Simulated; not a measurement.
Results of a calculation; reference values are marked as such.
Fm1.25+, configuration [Rn] 5f11.25 7s1.5 (fractional occupations, a model configuration). Level of theory: scalar-relativistic Kohn-Sham, PBE, spin-unpolarised, spherical densities, finite nucleus; Fermi nuclear charge, rms radius 5.89 fm (estimated from 0.836 A^(1/3) + 0.57 fm) (a radial shooting solver on a logarithmic mesh with Libxc functionals).

Unscreened Slater integrals over Kohn-Sham orbitals (cm^-1).

F0(7s,7s): 60090
F0(7s,5f): 76071
G3(7s,5f): 4122.8
F0(7s,6p): 73322
G1(7s,6p): 7952.4
F0(7s,6s): 75184
G0(7s,6s): 2939.1
F0(5f,5f): 185850
F2(5f,5f): 91594
F4(5f,5f): 59666
F6(5f,5f): 43772
F0(5f,6p): 143320
F2(5f,6p): 61617
G2(5f,6p): 39168
G4(5f,6p): 28958
F0(5f,6s): 168270
G3(5f,6s): 51297
F0(6p,6p): 125560
F2(6p,6p): 68488
F0(6p,6s): 138520
G1(6p,6s): 83953
F0(6s,6s): 158640

Derived for the open shells (J is the average intra-shell exchange parameter used in DFT+U). 5f: F4/F2 = 0.651, F6/F2 = 0.478, J = (286 F2 + 195 F4 + 250 F6)/6435 = 7579 cm^-1.

Cost: the run behind this took 0.14 s of wall time on one thread (processor not recorded).
